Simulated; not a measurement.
# Nudged elastic band run: ClFGeH4

The input (input.yaml):

```yaml
crystal:
  periodic: [false, false, false]
  atoms:
    - { symbol: Ge, position_ang: [0.559047, -0.061299, -0.050345] }
    - { symbol: Cl, position_ang: [0.750414, 0.008103, 2.086221] }
    - { symbol: H, position_ang: [1.934144, 0.071593, -0.678259] }
    - { symbol: F, position_ang: [-0.346286, 1.323679, -0.509945] }
    - { symbol: H, position_ang: [-0.250923, -1.282621, -0.441714] }
    - { symbol: H, position_ang: [-3.11371, 0.168538, 1.034941] }
    - { symbol: H, position_ang: [-2.845087, -0.111492, 1.673901] }
basis:
  gaussian: { orbitals: def2-SVP }
hamiltonian:
  xc: hf
neb:
  order_check: false
  images: 9
  f_tol: 0.05
  max_iterations: 60
  final_atoms:
    - { symbol: Ge, position_ang: [-0.21368142, 0.25951411, -0.54149593] }
    - { symbol: Cl, position_ang: [-0.5577591, -0.93016218, 3.00112366] }
    - { symbol: H, position_ang: [0.98181182, 0.86861281, 0.18366778] }
    - { symbol: F, position_ang: [-0.13835425, 0.84873845, -2.17004739] }
    - { symbol: H, position_ang: [-0.14335649, -1.26093018, -0.63876451] }
    - { symbol: H, position_ang: [-1.54849293, 0.7493891, 0.01580228] }
    - { symbol: H, position_ang: [-1.69256864, -0.4186611, 3.26451411] }
  initial_path:
    images:
      - { positions_ang: [[0.559047, -0.061299, -0.050345], [0.750414, 0.008103, 2.086221], [1.934144, 0.071593, -0.678259], [-0.346286, 1.323679, -0.509945], [-0.250923, -1.282621, -0.441714], [-3.11371, 0.168538, 1.034941], [-2.845087, -0.111492, 1.673901]] }
      - { positions_ang: [[0.44903041, -0.04847226, -0.03834992], [0.59171576, 0.00548883, 2.18479512], [1.84345714, 0.05907117, -0.63797736], [-0.43207343, 1.33353106, -0.52027783], [-0.34201595, -1.27863172, -0.45837306], [-2.84258729, 0.13506241, 0.9394044], [-2.57992765, -0.08954849, 1.64557865]] }
      - { positions_ang: [[0.33901382, -0.03564553, -0.02635484], [0.43301752, 0.00287467, 2.28336924], [1.75277028, 0.04654934, -0.59769572], [-0.51786086, 1.34338312, -0.53061066], [-0.43310889, -1.27464244, -0.47503212], [-2.57146458, 0.10158683, 0.8438678], [-2.31476829, -0.06760499, 1.61725629]] }
      - { positions_ang: [[0.22899723, -0.02281879, -0.01435976], [0.27431928, 0.0002605, 2.38194336], [1.66208342, 0.03402751, -0.55741408], [-0.60364829, 1.35323518, -0.54094348], [-0.52420184, -1.27065315, -0.49169118], [-2.30034187, 0.06811124, 0.74833121], [-2.04960894, -0.04566148, 1.58893394]] }
      - { positions_ang: [[0.11898064, -0.00999206, -0.00236468], [0.11562105, -0.00235367, 2.48051747], [1.57139656, 0.02150568, -0.51713243], [-0.68943572, 1.36308724, -0.55127631], [-0.61529479, -1.26666387, -0.50835024], [-2.02921915, 0.03463565, 0.65279461], [-1.78444959, -0.02371797, 1.56061158]] }
      - { positions_ang: [[0.00896406, 0.00283468, 0.0096304], [-0.04307719, -0.00496783, 2.57909159], [1.4807097, 0.00898385, -0.47685079], [-0.77522315, 1.3729393, -0.56160914], [-0.70638773, -1.26267459, -0.5250093], [-1.75809644, 0.00116007, 0.55725801], [-1.51929024, -0.00177447, 1.53228923]] }
      - { positions_ang: [[-0.03556504, 0.05417056, -0.10059487], [-0.14601357, -0.1900067, 2.66349801], [1.38093012, 0.18090964, -0.34474708], [-0.64784937, 1.26809913, -0.88329679], [-0.59378148, -1.26232571, -0.54776034], [-1.71617574, 0.15080587, 0.44896687], [-1.55394592, -0.08515179, 1.87873421]] }
      - { positions_ang: [[-0.08009413, 0.10550645, -0.21082013], [-0.24894995, -0.37504557, 2.74790442], [1.28115055, 0.35283543, -0.21264336], [-0.52047559, 1.16325896, -1.20498444], [-0.48117524, -1.26197683, -0.57051138], [-1.67425504, 0.30045168, 0.34067572], [-1.5886016, -0.16852912, 2.22517918]] }
      - { positions_ang: [[-0.12462323, 0.15684234, -0.3210454], [-0.35188633, -0.56008444, 2.83231083], [1.18137097, 0.52476123, -0.08053965], [-0.39310181, 1.05841879, -1.52667209], [-0.36856899, -1.26162794, -0.59326243], [-1.63233433, 0.45009749, 0.23238457], [-1.62325728, -0.25190645, 2.57162416]] }
      - { positions_ang: [[-0.16915232, 0.20817822, -0.43127066], [-0.45482272, -0.74512331, 2.91671725], [1.0815914, 0.69668702, 0.05156406], [-0.26572803, 0.95357862, -1.84835974], [-0.25596274, -1.26127906, -0.61601347], [-1.59041363, 0.59974329, 0.12409343], [-1.65791296, -0.33528378, 2.91806914]] }
      - { positions_ang: [[-0.21368142, 0.25951411, -0.54149593], [-0.5577591, -0.93016218, 3.00112366], [0.98181182, 0.86861281, 0.18366778], [-0.13835425, 0.84873845, -2.17004739], [-0.14335649, -1.26093018, -0.63876451], [-1.54849293, 0.7493891, 0.01580228], [-1.69256864, -0.4186611, 3.26451411]] }
```

Launched with:

```bash
$ dft run input.yaml --threads 1 --pin off --max-ram 2048MiB --backend cpu --events-out ev --progress --plain --runs-dir out
```

Output, in part (warnings, iteration lines, the closing report on the highest movable image, with atoms numbered from 0):

```
NEB end point (image 0): max|allowed force component| = 2.677e-2 eV/Å (the criterion of neb.relax_end_points is 1.000e-2)
NEB end point (image 10): max|allowed force component| = 2.114e-2 eV/Å (the criterion of neb.relax_end_points is 1.000e-2)
NEB iter   1: max|band force component| = 9.202e0 eV/Å  barrier→ = 4.9841 eV  barrier← = 4.5953 eV  Δτ_max = 0.2000 Å  (373 SCF iters)
NEB iter   2: max|band force component| = 8.371e0 eV/Å  barrier→ = 3.3840 eV  barrier← = 2.9952 eV  Δτ_max = 0.2000 Å  (288 SCF iters)
NEB iter   3: max|band force component| = 1.766e0 eV/Å  barrier→ = 2.7604 eV  barrier← = 2.3716 eV  Δτ_max = 0.1992 Å  (288 SCF iters)
NEB iter   4: max|band force component| = 1.175e0 eV/Å  barrier→ = 2.7176 eV  barrier← = 2.3288 eV  Δτ_max = 0.2000 Å  (291 SCF iters)
NEB iter   5: max|band force component| = 1.227e0 eV/Å  barrier→ = 2.8875 eV  barrier← = 2.4987 eV  Δτ_max = 0.1002 Å  (294 SCF iters)
NEB iter   6: max|band force component| = 9.515e-1 eV/Å  barrier→ = 2.7883 eV  barrier← = 2.3995 eV  Δτ_max = 0.1003 Å  (296 SCF iters)
NEB iter   7: max|band force component| = 5.699e-1 eV/Å  barrier→ = 2.7166 eV  barrier← = 2.3278 eV  Δτ_max = 0.1010 Å  (296 SCF iters)
NEB iter   8: max|band force component| = 7.411e-1 eV/Å  barrier→ = 2.6832 eV  barrier← = 2.2944 eV  Δτ_max = 0.0501 Å  (297 SCF iters)
NEB iter   9: max|band force component| = 4.603e-1 eV/Å  barrier→ = 2.6612 eV  barrier← = 2.2723 eV  CI = image 5  Δτ_max = 0.0500 Å  (303 SCF iters)
NEB iter  10: max|band force component| = 4.275e-1 eV/Å  barrier→ = 2.6368 eV  barrier← = 2.2480 eV  CI = image 5  Δτ_max = 0.1004 Å  (302 SCF iters)
NEB iter  11: max|band force component| = 3.057e-1 eV/Å  barrier→ = 2.5968 eV  barrier← = 2.2080 eV  CI = image 5  Δτ_max = 0.1004 Å  (294 SCF iters)
NEB iter  12: max|band force component| = 2.446e-1 eV/Å  barrier→ = 2.5716 eV  barrier← = 2.1828 eV  CI = image 5  Δτ_max = 0.1004 Å  (294 SCF iters)
NEB iter  13: max|band force component| = 2.330e-1 eV/Å  barrier→ = 2.5694 eV  barrier← = 2.1806 eV  CI = image 5  Δτ_max = 0.0998 Å  (296 SCF iters)
NEB iter  14: max|band force component| = 1.335e-1 eV/Å  barrier→ = 2.5687 eV  barrier← = 2.1799 eV  CI = image 5  Δτ_max = 0.1000 Å  (304 SCF iters)
NEB iter  15: max|band force component| = 9.321e-2 eV/Å  barrier→ = 2.5686 eV  barrier← = 2.1798 eV  CI = image 5  Δτ_max = 0.1000 Å  (300 SCF iters)
NEB iter  16: max|band force component| = 1.078e-1 eV/Å  barrier→ = 2.5685 eV  barrier← = 2.1797 eV  CI = image 5  Δτ_max = 0.0500 Å  (262 SCF iters)
NEB iter  17: max|band force component| = 1.201e-1 eV/Å  barrier→ = 2.5685 eV  barrier← = 2.1797 eV  CI = image 5  Δτ_max = 0.0250 Å  (260 SCF iters)
NEB iter  18: max|band force component| = 1.176e-1 eV/Å  barrier→ = 2.5685 eV  barrier← = 2.1797 eV  CI = image 5  Δτ_max = 0.0251 Å  (223 SCF iters)
NEB iter  19: max|band force component| = 7.332e-2 eV/Å  barrier→ = 2.5685 eV  barrier← = 2.1797 eV  CI = image 5  Δτ_max = 0.0251 Å  (233 SCF iters)
NEB iter  20: max|band force component| = 3.399e-2 eV/Å  barrier→ = 2.5685 eV  barrier← = 2.1797 eV  CI = image 5  Δτ_max = 0.0000 Å  (529 SCF iters)
Total energy: -71731.66100140 eV, -2636.0899203352 hartree
Atom 0 at    -0.220834    -0.022620    -0.077604 Å, force     0.000080    -0.000232    -0.000009 eV/Å
Atom 1 at    -0.103153    -0.896097     2.418741 Å, force    -0.000114     0.000129    -0.000133 eV/Å
Atom 2 at     1.109658     0.633860     0.161274 Å, force     0.000125     0.000024     0.000040 eV/Å
Atom 3 at    -0.917678     0.933355    -1.350139 Å, force    -0.000096     0.000075    -0.000136 eV/Å
Atom 4 at    -0.547091    -1.432238    -0.483558 Å, force     0.000015     0.000055    -0.000006 eV/Å
Atom 5 at    -1.492166     0.693394     0.894495 Å, force    -0.000092     0.000078     0.000064 eV/Å
Atom 6 at    -1.141137     0.206848     1.551591 Å, force     0.000082    -0.000129     0.000179 eV/Å
Dipole moment:     0.017455     0.108029    -0.391031 e Å
```

It converged. A structure lower than the first end lies on the path between it and the top, so the climb from that side starts below the end, which may itself be a saddle point or a shallow side well. Neighbouring images differ by up to 1.4 eV, so the band resolves the path poorly. A vibrational analysis at the climbing image gives one clearly imaginary mode, 1059i cm⁻¹: a first-order saddle point. The orbitals stay closed-shell, which can raise the energy where a bond breaks towards radicals; this wasn't checked here.

Final band (atoms are numbered from 1 in the order of the input):

```json
{"image": "0", "path coordinate (Å)": "0.00", "energy (kcal/mol)": "0.0", "Ge1–Cl2 (Å)": "2.15", "H6–H7 (Å)": "0.75", "Ge1–H6 (Å)": "3.84"}
{"image": "1", "path coordinate (Å)": "1.01", "energy (kcal/mol)": "-0.2", "Ge1–Cl2 (Å)": "2.14", "H6–H7 (Å)": "0.75", "Ge1–H6 (Å)": "3.77"}
{"image": "2", "path coordinate (Å)": "2.01", "energy (kcal/mol)": "0.3", "Ge1–Cl2 (Å)": "2.15", "H6–H7 (Å)": "0.75", "Ge1–H6 (Å)": "3.80"}
{"image": "3", "path coordinate (Å)": "3.01", "energy (kcal/mol)": "5.2", "Ge1–Cl2 (Å)": "2.16", "H6–H7 (Å)": "0.74", "Ge1–H6 (Å)": "3.14"}
{"image": "4", "path coordinate (Å)": "4.01", "energy (kcal/mol)": "27.3", "Ge1–Cl2 (Å)": "2.25", "H6–H7 (Å)": "0.74", "Ge1–H6 (Å)": "2.41"}
{"image": "5", "path coordinate (Å)": "5.02", "energy (kcal/mol)": "59.2", "Ge1–Cl2 (Å)": "2.65", "H6–H7 (Å)": "0.89", "Ge1–H6 (Å)": "1.75"}
{"image": "6", "path coordinate (Å)": "5.54", "energy (kcal/mol)": "32.3", "Ge1–Cl2 (Å)": "2.86", "H6–H7 (Å)": "1.35", "Ge1–H6 (Å)": "1.58"}
{"image": "7", "path coordinate (Å)": "6.06", "energy (kcal/mol)": "15.5", "Ge1–Cl2 (Å)": "3.23", "H6–H7 (Å)": "1.77", "Ge1–H6 (Å)": "1.53"}
{"image": "8", "path coordinate (Å)": "6.58", "energy (kcal/mol)": "10.7", "Ge1–Cl2 (Å)": "3.51", "H6–H7 (Å)": "2.26", "Ge1–H6 (Å)": "1.53"}
{"image": "9", "path coordinate (Å)": "7.11", "energy (kcal/mol)": "9.3", "Ge1–Cl2 (Å)": "3.64", "H6–H7 (Å)": "2.82", "Ge1–H6 (Å)": "1.53"}
{"image": "10", "path coordinate (Å)": "7.63", "energy (kcal/mol)": "9.0", "Ge1–Cl2 (Å)": "3.75", "H6–H7 (Å)": "3.46", "Ge1–H6 (Å)": "1.53"}
```

The run took 3.5 min on 1 thread of Intel(R) Xeon(R) 6975P-C (Granite Rapids), on a shared host, peak memory 0.18 GiB.
